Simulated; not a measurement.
input.yaml

```yaml
crystal:
  periodic: [false, false, false]
  atoms:
    - { symbol: "N", position_ang: [-0.931625, 0.785549, 0.330516] }
    - { symbol: Si, position_ang: [0.003506, -0.846211, 0.45738] }
    - { symbol: C, position_ang: [1.303836, -0.31176, -0.891246] }
    - { symbol: O, position_ang: [1.138168, 0.790575, -1.355342] }
    - { symbol: H, position_ang: [-0.941313, 1.352194, 1.186576] }
    - { symbol: H, position_ang: [-1.901335, 0.709282, 0.002026] }
    - { symbol: H, position_ang: [-0.377724, 1.301313, -0.399006] }
    - { symbol: H, position_ang: [0.511354, -0.922082, 1.845918] }
    - { symbol: H, position_ang: [-0.951528, -1.901644, 0.050602] }
    - { symbol: H, position_ang: [2.146673, -0.957215, -1.227404] }
total_charge: 1
basis:
  gaussian: { orbitals: def2-SVP }
hamiltonian:
  xc: pbe0
neb:
  order_check: false
  images: 7
  f_tol: 0.03
  max_iterations: 54
  initial_path: idpp
  spring: 20.0
  final_atoms:
    - { symbol: "N", position_ang: [-0.88321907, 0.81780767, 0.38072985] }
    - { symbol: Si, position_ang: [0.06551026, -0.80407364, 0.52403192] }
    - { symbol: C, position_ang: [1.17706459, -0.39546202, -1.02246604] }
    - { symbol: O, position_ang: [0.94503986, 0.66387409, -1.55395156] }
    - { symbol: H, position_ang: [-1.88806536, 0.72245773, 0.19327793] }
    - { symbol: H, position_ang: [-0.43136916, 1.26133247, -0.45953945] }
    - { symbol: H, position_ang: [-0.77897794, 1.45755151, 1.17687565] }
    - { symbol: H, position_ang: [0.75015232, -0.76860525, 1.83596768] }
    - { symbol: H, position_ang: [-0.92940598, -1.8832921, 0.33263084] }
    - { symbol: H, position_ang: [1.97328248, -1.07158946, -1.40753682] }
```

Command:

```bash
$ dft run input.yaml --threads 1 --pin off --max-ram 2048MiB --backend cpu --events-out ev --progress --plain --runs-dir out
```

Hardware: 1 thread of Arm Neoverse N1, on a shared host.

Q: Roughly how long does this run take, and how much memory?

A: 5.9 min, with a peak of 0.18 GiB, for 8 band iterations.
